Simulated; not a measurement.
Results of a calculation; reference values are marked as such.
All-electron atom: Ba III in [Xe].

Level of theory: Dirac Kohn-Sham, LDA (Slater exchange, VWN5 correlation), spin-unpolarised, spherical densities, finite nucleus; Fermi nuclear charge, rms radius 4.8378 fm (a radial shooting solver on a logarithmic mesh with Libxc functionals).

Energy parts (hartree):
total: -8132.1786
kinetic: 8678.2654
electron-nucleus: -19757.9069
Hartree: 3139.0580
exchange-correlation: -191.5952

Orbitals (lengths in bohr, moments of r in powers of bohr):
[
 {"orbital": "1s1/2", "occ.": "2", "eigenvalue (hartree)": "-1367.049", "<r^2>": "0.0008899", "<r^4>": "2.080e-06", "small-component weight": "4.27e-02"},
 {"orbital": "2s1/2", "occ.": "2", "eigenvalue (hartree)": "-216.4284", "<r^2>": "0.01417", "<r^4>": "0.0003468", "small-component weight": "9.22e-03"},
 {"orbital": "2p1/2", "occ.": "2", "eigenvalue (hartree)": "-204.0042", "<r^2>": "0.01042", "<r^4>": "0.0002191", "small-component weight": "9.26e-03"},
 {"orbital": "2p3/2", "occ.": "4", "eigenvalue (hartree)": "-189.9942", "<r^2>": "0.01169", "<r^4>": "0.0002689", "small-component weight": "8.74e-03"},
 {"orbital": "3s1/2", "occ.": "2", "eigenvalue (hartree)": "-46.03472", "<r^2>": "0.09760", "<r^4>": "0.01447", "small-component weight": "2.78e-03"},
 {"orbital": "3p1/2", "occ.": "2", "eigenvalue (hartree)": "-40.80696", "<r^2>": "0.09231", "<r^4>": "0.01357", "small-component weight": "2.73e-03"},
 {"orbital": "3p3/2", "occ.": "4", "eigenvalue (hartree)": "-38.10032", "<r^2>": "0.1001", "<r^4>": "0.01586", "small-component weight": "2.59e-03"},
 {"orbital": "3d3/2", "occ.": "4", "eigenvalue (hartree)": "-28.88889", "<r^2>": "0.08272", "<r^4>": "0.01241", "small-component weight": "2.47e-03"},
 {"orbital": "3d5/2", "occ.": "6", "eigenvalue (hartree)": "-28.31124", "<r^2>": "0.08494", "<r^4>": "0.01303", "small-component weight": "2.43e-03"},
 {"orbital": "4s1/2", "occ.": "2", "eigenvalue (hartree)": "-9.39209", "<r^2>": "0.5134", "<r^4>": "0.3852", "small-component weight": "8.45e-04"},
 {"orbital": "4p1/2", "occ.": "2", "eigenvalue (hartree)": "-7.49099", "<r^2>": "0.5532", "<r^4>": "0.4604", "small-component weight": "7.81e-04"},
 {"orbital": "4p3/2", "occ.": "4", "eigenvalue (hartree)": "-6.92212", "<r^2>": "0.5976", "<r^4>": "0.5375", "small-component weight": "7.34e-04"},
 {"orbital": "4d3/2", "occ.": "4", "eigenvalue (hartree)": "-3.81105", "<r^2>": "0.7349", "<r^4>": "0.8901", "small-component weight": "5.92e-04"},
 {"orbital": "4d5/2", "occ.": "6", "eigenvalue (hartree)": "-3.71443", "<r^2>": "0.7536", "<r^4>": "0.9362", "small-component weight": "5.79e-04"},
 {"orbital": "4f5/2", "occ.": "0", "eigenvalue (hartree)": "-0.39506", "<r^2>": "2.939", "<r^4>": "26.17", "small-component weight": "2.30e-04"},
 {"orbital": "4f7/2", "occ.": "0", "eigenvalue (hartree)": "-0.38838", "<r^2>": "3.025", "<r^4>": "27.76", "small-component weight": "2.26e-04"},
 {"orbital": "5s1/2", "occ.": "2", "eigenvalue (hartree)": "-1.69705", "<r^2>": "2.982", "<r^4>": "13.10", "small-component weight": "1.81e-04"},
 {"orbital": "5p1/2", "occ.": "2", "eigenvalue (hartree)": "-1.19691", "<r^2>": "3.823", "<r^4>": "22.21", "small-component weight": "1.43e-04"},
 {"orbital": "5p3/2", "occ.": "4", "eigenvalue (hartree)": "-1.11714", "<r^2>": "4.162", "<r^4>": "26.30", "small-component weight": "1.31e-04"},
 {"orbital": "5d3/2", "occ.": "0", "eigenvalue (hartree)": "-0.48261", "<r^2>": "8.756", "<r^4>": "125.4", "small-component weight": "6.30e-05"},
 {"orbital": "5d5/2", "occ.": "0", "eigenvalue (hartree)": "-0.47546", "<r^2>": "8.971", "<r^4>": "131.5", "small-component weight": "6.15e-05"},
 {"orbital": "6s1/2", "occ.": "0", "eigenvalue (hartree)": "-0.45390", "<r^2>": "16.66", "<r^4>": "396.8", "small-component weight": "3.89e-05"},
 {"orbital": "6p1/2", "occ.": "0", "eigenvalue (hartree)": "-0.33564", "<r^2>": "23.25", "<r^4>": "783.9", "small-component weight": "2.95e-05"},
 {"orbital": "6p3/2", "occ.": "0", "eigenvalue (hartree)": "-0.32184", "<r^2>": "24.93", "<r^4>": "899.7", "small-component weight": "2.79e-05"}
]

The highest occupied level is 5p3/2 at -30.399 eV. For comparison, the ionisation energy in NIST's Atomic Spectra Database is 35.844 eV (measured). In exact Kohn-Sham theory the highest level is minus the ionisation energy, but local and semilocal functionals leave it too shallow, through self-interaction and a potential that decays too fast; potentials with the right tail come closer. The electron density at the nucleus is 3.214e+05 e/bohr^3.

The calculation behind this took 0.15 s on one thread of Intel Xeon Platinum 8375C. The host was shared with other jobs, which can slow a run.
